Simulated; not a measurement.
Ideal-gas functions of H$_{3}$OSiZn (`[SiH3][O][Zn]`) radical at 400 K and 1 bar, from a frequency run at PBE0-D4/def2-TZVP.

Molar mass 112.5 g/mol, point group Cs (symmetry number 1), electronic degeneracy 2, moments of inertia 9.682, 240.331, 244.199 u Å². Harmonic wavenumbers (cm⁻¹, unscaled): 15, 93, 448, 723, 724, 954, 959, 992, 1015, 2175, 2183, 2205.

Use S(trans) = R[1.5 ln M + 2.5 ln T − 1.1517]; rotational temperatures θ = 24.2544 K / I; S(rot) = R[ln(√π/σ · √(T³/θAθBθC)) + 1.5]; for each mode x = 1.438777 ν̃/T, S = R[x/(eˣ − 1) − ln(1 − e⁻ˣ)] and H = RT x/(eˣ − 1); 1 cm⁻¹ = 0.0119627 kJ/mol; R = 8.31446 J/(mol·K).

Problem. By hand: the entropy, in J/(mol·K).

Solution. Translation 173.9. Rotation: θ = 2.5051, 0.1009, 0.0993 K, giving 107.3. Vibration, mode by mode: 32.59, 17.46, 5.19, 2.38, 2.37, 1.23, 1.21, 1.10, 1.03, 0.03, 0.03, 0.03, in all 64.6. Electronic 5.8. Sum 351.6 J/(mol·K).

Problem. By hand: H − E and G − E in kJ/mol, counted from the electronic energy.

Solution. Zero-point energy ½ × 12486 × 0.0119627 = 74.7; thermal vibration 10.2; translation, rotation and pV give 4 RT = 13.3. H − E = 98.2 kJ/mol, and G − E = 98.2 − 400 × 351.6/1000 = -42.4 kJ/mol.

Vibration gives 18 % of the entropy, 50.0 J/(mol·K) of it from the modes under 150 cm⁻¹: soft modes count most, and the harmonic formula is weakest for them.

Wall-clock times of runs on this molecule (6 atoms): PBE0-D4/def2-TZVP relaxation, 21 s; PBE0-D4/def2-TZVP vibrational analysis, 60 s. They ran on 4 threads (processor not recorded). The program was a development build.
